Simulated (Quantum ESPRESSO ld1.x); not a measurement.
Ac LXXXVI, configuration [He] 2s1 6d1 (not the ground configuration). Method: Dirac Kohn-Sham, LDA (Slater exchange, Perdew-Zunger correlation), spin-unpolarised, spherical densities, point nucleus; open shells fill j = l - 1/2 first; computed with ld1.x of Quantum ESPRESSO 7.5.

Unscreened Slater integrals over Kohn-Sham orbitals (eV). Large and small components are both included. Empty in this configuration: 6d5/2.

F0(6d3/2,6d3/2): 42.374
F2(6d3/2,6d3/2): 21.588
F0(6d3/2,2s1/2): 66.207
G2(6d3/2,2s1/2): 5.9764
F0(6d3/2,1s1/2): 68.556
G2(6d3/2,1s1/2): 0.29457
F0(6d3/2,6d5/2): 42.098
F2(6d3/2,6d5/2): 21.451
G2(6d3/2,6d5/2): 21.335
G4(6d3/2,6d5/2): 14.972
F0(2s1/2,2s1/2): 433.86
F0(2s1/2,1s1/2): 635.82
G0(2s1/2,1s1/2): 84.941
F0(2s1/2,6d5/2): 65.131
G2(2s1/2,6d5/2): 6.0698
F0(1s1/2,1s1/2): 1828.8
F0(1s1/2,6d5/2): 66.987
G2(1s1/2,6d5/2): 0.36427
F0(6d5/2,6d5/2): 41.831
F2(6d5/2,6d5/2): 21.336
F4(6d5/2,6d5/2): 14.961

Run time: the run behind this took 0.59 s (wall time) on one thread (processor not recorded).
